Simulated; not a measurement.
A set of 12 reactions (redistribution), with CCSD(T)/CBS values in kJ/mol:

```json
{"reaction": "`[F][In]([F])[Br]` + `O=C=[N][SnH2][F]` → `O=C=[N][In]([F])[F]` + `[F][SnH2][Br]`", "ΔE": "19.7"}
{"reaction": "`[SH][InH2]` + `C[N](C)[Mg][N](C)C` → `C[N](C)[InH][SH]` + `C[N](C)[MgH]`", "ΔE": "28.9"}
{"reaction": "`[GeH3][O][GeH3]` + `CCO[SiH2]Cl` → `Cl[SiH2][O][GeH3]` + `CC[O][GeH3]`", "ΔE": "-7.4"}
{"reaction": "`CO[Si](N)(F)F` + `C[S][Zn][OH]` → `CO[Si](O)(F)F` + `C[S][Zn][NH2]`", "ΔE": "-17.1"}
{"reaction": "`[CH3][SnH]([AlH2])[SiH3]` + `O/C=C/[SiH2]O` → `O[SiH2]/C=C/[SiH3]` + `[CH3][SnH]([OH])[AlH2]`", "ΔE": "-35.4"}
{"reaction": "`[F][Al]([SH])[Br]` + `CN[Si](F)(F)OC` → `C[NH][Al]([F])[Br]` + `CO[Si](F)(F)S`", "ΔE": "37.2"}
{"reaction": "`FB([SiH3])C[SiH3]` + `[NH2][Nb](=[O])([OH])[OH]` → `NB([SiH3])C[SiH3]` + `[O]=[Nb]([OH])([OH])[F]`", "ΔE": "-98.4"}
{"reaction": "`[CH3][SnH]([AlH2])[SiH3]` + `O[Si](O)(Cl)Cl` → `[CH3][SnH]([OH])[AlH2]` + `O[Si]([SiH3])(Cl)Cl`", "ΔE": "122.5"}
{"reaction": "`C#[C][AlH][GeH3]` + `CN[SiH2][SiH3]` → `[SiH3][SiH2][NH][GeH3]` + `C#[C][AlH][CH3]`", "ΔE": "-67.1"}
{"reaction": "`[SH][InH2]` + `C=C[SiH2][AsH2]` → `[AsH2][InH2]` + `C=C[SiH2]S`", "ΔE": "-2.2"}
{"reaction": "`[GeH3][O][GeH3]` + `[CH3][Ge]([F])([F])[F]` → `[F][Ge]([F])([F])[GeH3]` + `C[O][GeH3]`", "ΔE": "105.9"}
{"reaction": "`CO[Si](N)(F)F` + `[NH2][Mo](=[S])(=[S])[Cl]` → `CO[Si](N)(F)Cl` + `[NH2][Mo]([F])(=[S])=[S]`", "ΔE": "76.5"}
```

Computed with an electronic-structure code on PBE0-D4/def2-TZVP structures; ΔE is electronic, products minus reactants. CCSD(T)/CBS is the MP2 limit (def2-TZVPP, def2-QZVPP) plus CCSD(T) − MP2 in def2-TZVPP, frozen cores. This one scheme is used for every species. Double bonds are as drawn, so ΔE can hold a change between cis and trans. Functionals use def2-TZVPP. B3LYP here is the variant with VWN-RPA as its local correlation; programs differ in this. def2 core potentials past Kr. For As, Br, Ge, In, Mg, Mo, Nb, Sn outer-core shells are correlated without core-valence functions, which leaves a few kJ/mol of doubt a bond. Scalar relativity is left out up to krypton. Each species was taken in one conformer, which may not be the lowest.

Task: Give the mean, mean absolute and largest difference (level minus CCSD(T)/CBS, kJ/mol) for: PBE-D4, B3LYP-D4, ωB97X-V, ωB97M-V, B2PLYP, PBE, r2SCAN, B3LYP, HF/def2-TZVPP, SCS-MP2/def2-TZVPP, CCSD/def2-TZVPP, HF/def2-QZVPP, SCS-MP2/def2-QZVPP, HF/CBS(def2). (Best estimate.)

Result: Computed: 
```csv
level,mean,mean absolute,largest
PBE-D4,-2.3,10.8,-26.3
B3LYP-D4,-1.6,5.3,-16.4
ωB97X-V,-2.2,5.3,-21.6
ωB97M-V,-1.3,4.5,-16.6
B2PLYP,-0.2,2.5,5.4
PBE,-1.9,11.3,-27.0
r2SCAN,-0.4,6.1,-17.0
B3LYP,-0.9,6.3,-17.4
HF/def2-TZVPP,3.1,4.8,12.0
SCS-MP2/def2-TZVPP,1.1,4.4,15.0
CCSD/def2-TZVPP,1.4,2.3,5.8
HF/def2-QZVPP,2.9,4.8,12.2
SCS-MP2/def2-QZVPP,0.7,4.1,15.6
HF/CBS(def2),2.9,4.8,12.2
```

The largest T1 diagnostic in the set is 0.024, for `[NH2][Mo]([F])(=[S])=[S]` (customary mark 0.02).

CCSD(T)/CBS is a level of theory with its own doubt, and the functionals carry their triple-zeta basis error, so these figures describe this set and don't rank the functionals.

Wall times of runs on species here (4 to 19 atoms): PBE-D4/def2-TZVPP single point (43 runs), 0.8 to 9.5 s each on 2 to 4 threads, plus one NVIDIA H100 GPU for 3 of the runs; B3LYP-D4/def2-TZVPP single point (43 runs), 1.4 to 36 s each on 2 to 4 threads, plus one NVIDIA H100 GPU for 3 of the runs; B97M-V/def2-TZVPP single point (36 runs), 2.4 to 29 s each on 2 to 4 threads, plus one NVIDIA H100 GPU for one of the runs; wB97M-V/def2-TZVPP single point (43 runs), 3.1 to 44 s each on 2 to 4 threads, plus one NVIDIA H100 GPU for 3 of the runs; PBE0-D4/def2-TZVP relaxation (43 runs), 5.5 s to 6.1 min each on 2 to 4 threads, plus one NVIDIA H100 GPU for 3 of the runs; CCSD(T)/def2-TZVPP single point (41 runs), 2.3 s to 7.6 min each on 2 to 4 threads, plus one NVIDIA H100 GPU for 8 of the runs. They ran on various AMD EPYC, Arm Neoverse and Intel Xeon processors (where recorded). Some hosts and some GPUs were shared, so the times are rough. The program was a development build.
